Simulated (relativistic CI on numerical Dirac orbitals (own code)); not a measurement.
# Calculated levels, Hs²⁵⁺

Computed by Dirac-Coulomb-Breit CI, KLI orbitals optimised for each configuration, a model potential for QED, unscaled Slater integrals (own radial code, finite nucleus).

CI space (outside the closed core [Xe] 4f14 5d10): 5f3 6s2, 5f5, 5f4 6s, 5f3 6s 6p, 5f2 6s2 6p, 5f4 6p, 5f2 6s2 5g, 5f2 6s 6p2, 5f2 6s2 6d, 5f 6s2 6p 6d, 5f2 6s2 7s, 5f2 6s2 6f, 5f 6s2 6p2, 5f 6s 6p3, 6s2 6p3, 6s2 5g 6p2, 6s2 6p2 6d, 6s2 6p2 7s. Double excitations out of closed p, d and f shells are left out; levels of such configurations are missing from the list, as are those of other unlisted configurations, and high levels can miss mixing partners.

The lowest level is 5f3 6s2 4I°_9/2, with 66 % of that term; Hund's rules for 5f3 6s2 give 4I° with J = 9/2, in agreement.

```
No.  Configuration  Term     J  E (cm⁻¹)   %  Landé g  Lifetime (s)
  1        5f3 6s2   4I°   9/2       0.0  66    0.798              
  2     5f4(5I) 6s    6I   7/2   22277.6  61    0.553      3.64e-02
  3        5f3 6s2   2D°   3/2   26517.2  39    0.774              
  4     5f4(5I) 6s    6I   9/2   35086.9  44    0.904              
  5        5f3 6s2   4G°   5/2   41843.3  46    0.784      1.32e-01
  6        5f3 6s2   4I°  11/2   42314.0  89    0.976      4.14e-04
  7     5f4(3F) 6s    4F   3/2   49348.9  38    0.597              
  8     5f4(3F) 6s    4F   5/2   53397.8  22    1.187              
  9        5f3 6s2   2G°   9/2   57714.4  35    1.003      3.43e-04
 10     5f4(5I) 6s    6I  11/2   62374.2  72    1.039      7.25e-04
 11        5f3 6s2   4I°  13/2   64481.8  52    1.032      3.97e-03
 12        5f3 6s2   4F°   5/2   66484.3  64    0.972      5.98e-04
 13        5f3 6s2   4S°   3/2   66553.4  41    1.333      8.94e-04
 14     5f4(5I) 6s    6I   9/2   68142.2  40    0.944      1.30e-04
 15        5f3 6s2   2G°   7/2   68465.8  52    1.003              
 16     5f4(5F) 6s    6F   1/2   72978.8  71   -0.439      3.32e-04
 17     5f4(3G) 6s    4G   7/2   76750.9  29    0.970      2.17e-04
 18     5f4(5I) 6s    6I  13/2   77591.8  54    1.080      3.53e-03
 19        5f3 6s2   2K°  15/2   78548.1  44    1.058      2.85e-02
 20        5f3 6s2   4G°   7/2   78576.8  61    1.064      5.09e-04
 21     5f4(5F) 6s    6F   3/2   79027.3  39    0.710      9.49e-05
 22     5f4(5G) 6s    6G   5/2   82218.8  43    0.894      8.36e-05
 23     5f4(3K) 6s    4K  15/2   85493.1  34    1.088      3.37e-02
 24     5f4(5I) 6s    4I   9/2   86210.2  43    1.013      2.86e-04
 25     5f4(5F) 6s    6F   7/2   86887.5  40    1.275      3.28e-04
 26        5f3 6s2   4D°   1/2   88597.6  57    0.275      1.76e-04
 27     5f4(5S) 6s    6S   5/2   88785.9  33    1.547      5.86e-04
 28        5f3 6s2   4D°   5/2   88921.9  38    1.124      2.30e-04
 29        5f3 6s2   4D°   3/2   89002.3  43    1.061              
 30     5f4(3K) 6s    4K  11/2   89546.7  49    0.897      3.24e-04
 31        5f3 6s2   2H°  11/2   89557.9  40    1.057      1.49e-03
 32     5f4(3K) 6s    4K  17/2   92461.8  32    1.118      4.56e-03
 33     5f4(3P) 6s    4P   1/2   93453.9  43    2.698      4.79e-03
 34            5f5   4G°   5/2   94224.0  35    0.658      4.83e-05
 35        5f3 6s2   2H°   9/2   95515.8  27    1.123      4.20e-04
 36     5f4(3L) 6s    4L  13/2   96255.4  44    0.923      1.05e-03
 37     5f4(3G) 6s    2G   7/2   98125.9  31    0.962      6.91e-05
 38        5f3 6s2   4I°  13/2   98926.7  47    1.021      2.35e-04
 39     5f4(3M) 6s    4M  15/2   99618.2  39    0.949      7.93e-04
 40     5f4(5F) 6s    4F   3/2   99700.6  35    0.581      3.74e-05
 41     5f4(3G) 6s    4G   5/2  102278.1  39    0.913      3.28e-05
 42     5f4(3G) 6s    4G  11/2  102817.1  28    1.198      5.42e-05
 43     5f4(3F) 6s    2F   5/2  104844.8  28    0.996      8.56e-06
 44     5f4(3F) 6s    4F   3/2  107538.0  20    1.207      7.44e-05
 45     5f4(5F) 6s    6F   9/2  109061.5  37    1.300              
 46     5f4(3I) 6s    4I   9/2  111238.3  32    0.964              
 47        5f3 6s2   2H°   9/2  111415.7  39    1.073      1.03e-04
 48        5f3 6s2   4F°   7/2  114163.4  46    1.066      1.18e-04
 49        5f3 6s2   4I°  15/2  114496.7  50    1.071      2.63e-04
 50        5f3 6s2   2H°  11/2  116437.8  71    1.075      1.22e-04
 51     5f4(3K) 6s    2K  13/2  117151.0  30    1.041      8.70e-05
 52        5f3 6s2   4S°   3/2  118616.6  34    1.257      8.17e-05
 53     5f4(5D) 6s    6D   3/2  119986.4  64    1.765      7.45e-05
 54     5f4(5I) 6s    6I  15/2  121037.0  44    1.091      1.85e-04
 55     5f4(5I) 6s    4I  11/2  121615.2  36    0.987      5.16e-05
 56     5f4(1G) 6s    2G   7/2  125060.3  24    1.006      1.33e-05
 57            5f5   6H°   7/2  125702.0  54    0.935      4.45e-05
 58     5f4(5I) 6s    6I  17/2  125716.4  39    1.120      1.90e-04
 59     5f4(5G) 6s    6G   9/2  125717.0  22    1.225      1.52e-05
 60        5f3 6s2   2D°   5/2  126851.3  70    1.180      6.31e-05
 61     5f4(5G) 6s    6G  11/2  127043.5  36    1.272      3.20e-05
 62     5f4(5D) 6s    6D   7/2  127830.4  28    1.272      1.14e-05
 63     5f4(5D) 6s    6D   5/2  128279.8  42    1.471      1.08e-05
 64        5f3 6s2   4D°   7/2  129942.1  71    1.322      7.07e-05
 65     5f4(3H) 6s    4H   9/2  130485.2  28    1.123      4.03e-05
 66        5f3 6s2   2H°   9/2  130533.5  50    1.055      2.07e-04
 67     5f4(5G) 6s    6G  13/2  131645.0  36    1.214      1.53e-05
 68            5f5   6H°   5/2  131651.0  30    0.944      2.41e-05
 69     5f4(3G) 6s    2G   7/2  132661.4  22    1.051      1.13e-05
 70     5f4(5F) 6s    6F   3/2  133367.9  28    1.063      2.76e-05
```

Energies count from the lowest computed level; ° marks odd parity; lifetimes are radiative, by E1, M1, E2, M2, E3 decay to levels of this space only; some are left blank where a channel outside the calculation adds to the decay or the decay crosses a small, uncertain gap. Percentages are summed over parent terms; the parents shown are those of the largest component, closed shells are left out there.

The mean weight of the leading LS term, summed over parents, in these 70 levels is 43 %, and that of the leading jj configuration (from the same eigenvectors) 81 %, so jj coupling describes them better and the LS labels are nominal.

At this charge transitions that keep the count of f electrons are usually good to a few per cent. Terms inside the open d or f shell come out 10 to 20 % too wide with unscaled integrals. Levels that differ in their count of f electrons can be misplaced by several ten thousand cm⁻¹, since the correlation energy of f electrons is missing or only estimated; rates across such gaps can be off by orders of magnitude.

LS names give the leading component of a level, which can be under half, so a name can repeat, a term be missing and a line seem to break the LS rules.

Timing: the calculation behind this took 2.9 s of wall time on one thread of Intel Xeon Platinum 8375C (Ice Lake). The host was shared with other jobs.
